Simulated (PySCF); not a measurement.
Order these species by their calculated properties.

Species are written as SMILES; each is one conformer at its optimised geometry, gas phase, non-relativistic unless stated. Electronic properties by PySCF.

Dipoles, sizes and rotational constants follow the conformer. The torsions of the flexible species, by atom-mapped SMILES:
- `[CH2:1]=[C:2]([CH3:3])[Si@@H:4]1[CH2:5][Si@H:6]([NH2:7])[C:8]1=[O:9]`: C1–C2–Si4–C5 -131°, H–N7–Si6–C5 73°, H–N7–Si6–C5 -151°
- `[CH2:1]=[C:2]([F:3])[CH2:4][SiH2:5][CH2:6][NH:7][SiH3:8]`: C1–C2–C4–Si5 104°, C2–C4–Si5–C6 -68°, C4–Si5–C6–N7 -55°, Si5–C6–N7–Si8 150°
- `[F:1][SiH2:2][NH:3][SiH2:4][CH2:5][CH:6]1[CH2:7][CH2:8]1`: F1–Si2–N3–Si4 32°, Si2–N3–Si4–C5 180°, N3–Si4–C5–C6 180°, Si4–C5–C6–C7 -80°
- `[CH3:1][NH:2][C@@:3]1([CH3:4])[CH2:5][Si@H:6]([F:7])[SiH2:8]1`: C1–N2–C3–C4 58°
- `[CH3:1][NH:2][C@@:3]([CH3:4])([SiH2:5][CH3:6])[C:7]([F:8])([F:9])[F:10]`: C1–N2–C3–C4 68°, N2–C3–Si5–C6 56°, N2–C3–C7–F8 -164°
- `[CH:1]#[C:2][SiH2:3][O:4][Si@@:5]1([CH3:6])[CH2:7][CH2:8][NH:9]1`: C2–Si3–O4–Si5 -7°, Si3–O4–Si5–C6 -179°
- `[CH3:1][O:2]/[C:3]([C:4]#[N:5])=[CH:6]\[SiH2:7][SiH2:8][CH3:9]`: C1–O2–C3–C4 -4°, C3–C6–Si7–Si8 75°, C6–Si7–Si8–C9 -67°
- `[CH3:1][C@:2]1([SiH2:3][SiH2:4][F:5])[CH2:6][CH2:7][NH:8]1`: C1–C2–Si3–Si4 66°, C2–Si3–Si4–F5 -164°
- `[CH:1]#[C:2][Si@:3]([NH2:4])([SiH3:5])[CH2:6][CH2:7][CH:8]=[O:9]`: C2–Si3–C6–C7 -68°, Si3–C6–C7–C8 -79°, C6–C7–C8–O9 0°, H–N4–Si3–C2 153°, H–N4–Si3–C2 -68°
- `[CH3:1][CH2:2][NH:3][SiH2:4][SH:5]`: C1–C2–N3–Si4 -145°, C2–N3–Si4–S5 176°, H–S5–Si4–N3 -58°

The conformers of `N#CC[C@@H]1C[SiH2][SiH2]CO1` aren't listed.

(1) Rank by dipole moment, highest first (PBE0/pcSseg-1 at GFN2-xTB geometries).
A. `CN[C@@]1(C)C[Si@H](F)[SiH2]1`
B. `[SiH2](O[Si@@]1(C)CCN1)C#C`
C. `F[SiH2]N[SiH2]CC1CC1`
D. `C=C(C)[Si@@H]1C[Si@H](N)C1=O`
E. `N([SiH3])C[SiH2]CC(=C)F`
F. `CN[C@@](C)([SiH2]C)C(F)(F)F`

(2) By how much do the two ends of that ranking differ?

(3) Rank by HOMO energy, lowest first (PBE0/pcSseg-1 at GFN2-xTB geometries).
A. `C=C(F)C[SiH2]CN[SiH3]`
B. `CO/C(C#N)=C\[SiH2][SiH2]C`
C. `C#C[Si@](N)([SiH3])CCC=O`
D. `C[C@]1([SiH2][SiH2]F)CCN1`
E. `C([SiH2]N[SiH2]F)C1CC1`
F. `C=C(C)[Si@@H]1C[Si@H](N)C1=O`
G. `N#CC[C@@H]1C[SiH2][SiH2]CO1`

(4) Give the two extremes of that set in hartree.

(5) Rank by HOMO–LUMO gap, lowest first (PBE0/pcSseg-1 at GFN2-xTB geometries).
A. `CN[C@@](C)([SiH2]C)C(F)(F)F`
B. `C#C[SiH2]O[Si@@]1(C)CCN1`
C. `C[C@]1([SiH2][SiH2]F)CCN1`
D. `C#C[Si@](N)([SiH3])CCC=O`
E. `N#CC[C@@H]1C[SiH2][SiH2]CO1`

(6) By how much do the two ends of that ranking differ?

(7) Rank by smallest rotational constant, highest first (GFN2-xTB).
A. `CO/C(C#N)=C\[SiH2][SiH2]C`
B. `C[C@]1([SiH2][SiH2]F)CCN1`
C. `F[SiH2]N[SiH2]CC1CC1`
D. `C#C[Si@](N)([SiH3])CCC=O`
E. `CN[C@@]1(C)C[Si@H](F)[SiH2]1`
F. `CCN[SiH2]S`
G. `CN[C@@](C)([SiH2]C)C(F)(F)F`

(8) By how much do the two ends of that ranking differ?

Results:

(1) D (3.16 D), C (2.63 D), F (2.44 D), A (2.24 D), E (1.95 D), B (0.87 D).

(2) By 2.29 D, between `C=C(C)[Si@@H]1C[Si@H](N)C1=O` and `C#C[SiH2]O[Si@@]1(C)CCN1`.

(3) E (-7.52 eV), G (-7.36 eV), B (-7.23 eV), C (-7.09 eV), A (-6.74 eV), D (-6.41 eV), F (-5.77 eV).

(4) `F[SiH2]N[SiH2]CC1CC1`: -0.276 Eh; `C=C(C)[Si@@H]1C[Si@H](N)C1=O`: -0.212 Eh.

(5) C (5.35 eV), B (6.15 eV), D (6.37 eV), E (7.12 eV), A (7.55 eV).

(6) By 2.20 eV, between `CN[C@@](C)([SiH2]C)C(F)(F)F` and `C[C@]1([SiH2][SiH2]F)CCN1`.

(7) F (1.116 GHz), G (0.896 GHz), E (0.825 GHz), B (0.686 GHz), D (0.629 GHz), A (0.558 GHz), C (0.454 GHz).

(8) By 0.662 GHz, between `CCN[SiH2]S` and `F[SiH2]N[SiH2]CC1CC1`.

Time and hardware: 11 timed runs behind this (inputs of 14 to 22 atoms) took 42 s to 2.4 min of wall time each (median 63 s), on one thread of various Arm Neoverse and Intel Xeon processors. The hosts were shared with other jobs.
